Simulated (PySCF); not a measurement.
Ligand exchange on a metal centre used in film growth or etching (W OH-CH3). All species are isolated molecules in the gas phase. One relaxed conformer stands for each flexible species; it need not be the lowest.

Computed with B3LYP-D3(BJ)/def2-TZVP // BP86-D3(BJ)/def2-SVP run with PySCF. B3LYP has the VWN-RPA correlation part, as in Gaussian. 

```
species                                     mean distance from the central atom to its bonded neighbours (Å)  LUMO (eV)  HOMO–LUMO gap (eV)  charge on the central atom (Mulliken) (e)  coordination number
------------------------------------------  ----------------------------------------------------------------  ---------  ------------------  -----------------------------------------  -------------------
0 of 6 OH replaced by CH3 ([W(OH)6])                                                                   1.940      -3.07                5.49                                       1.54                    6
1 of 6 OH replaced by CH3 ([W(OH)5(CH3)])                                                              1.981      -2.70                5.10                                          ?                    6
2 of 6 OH replaced by CH3 ([W(OH)4(CH3)2])                                                             2.021      -2.40                4.99                                          ?                    6
3 of 6 OH replaced by CH3                                                                                  ?      -2.08                5.29                                          ?                    6
5 of 6 OH replaced by CH3 ([W(OH)(CH3)5])                                                              2.134          ?                4.81                                       1.24                    ?
6 of 6 OH replaced by CH3 ([W(CH3)6])                                                                  2.171          ?                4.60                                       1.13                    6
```

Question: Complete the blanks.

Answer: 
- 1 of 6 OH replaced by CH3 ([W(OH)5(CH3)]), charge on the central atom (Mulliken) (e): 1.51
- 2 of 6 OH replaced by CH3 ([W(OH)4(CH3)2]), charge on the central atom (Mulliken) (e): 1.48
- 3 of 6 OH replaced by CH3, mean distance from the central atom to its bonded neighbours (Å): 2.059
- 3 of 6 OH replaced by CH3, charge on the central atom (Mulliken) (e): 1.41
- 5 of 6 OH replaced by CH3 ([W(OH)(CH3)5]), LUMO (eV): -2.21
- 5 of 6 OH replaced by CH3 ([W(OH)(CH3)5]), coordination number: 6
- 6 of 6 OH replaced by CH3 ([W(CH3)6]), LUMO (eV): -2.24
